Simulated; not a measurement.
Results of a calculation; reference values are marked as such.
The mendelevium ion Md6+, 95 electrons, occupied as [Rn] 5f9. Level of theory: non-relativistic Kohn-Sham, PBE, spin-polarised, spherical densities, point nucleus; open shells are filled with parallel spins first (spin-orbit coupling, left out, can overturn this in heavy ions); relativity is left out, which matters for an element this heavy (a radial shooting solver on a logarithmic mesh with Libxc functionals).

Normalised radial functions P(r) = r R(r), r in bohr:

r         5f down
0.002114   0.0000
0.002842   0.0000
0.003791   0.0000
0.005056   0.0000
0.006798   0.0001
0.009067   0.0002
0.01209    0.0005
0.01613    0.0013
0.02169    0.0038
0.02892    0.0102
0.03858    0.0258
0.05186    0.0623
0.06917    0.1349
0.09226    0.2608
0.1231     0.4361
0.1654     0.6034
0.2207     0.6176
0.2943     0.3442
0.3957    -0.2328
0.5278    -0.8395
0.7039    -1.1565
0.9388    -1.0566
1.262     -0.7001
1.684     -0.3459
2.245     -0.1182
3.019     -0.0240
4.026     -0.0026

5f down: eigenvalue -100.04 eV, 1 radial node at r = 0.355 bohr, <r> = 0.898 bohr, 90 % of the charge inside 1.37 bohr.

Run time: the run behind this took 0.27 s (wall time) on one thread (processor not recorded).
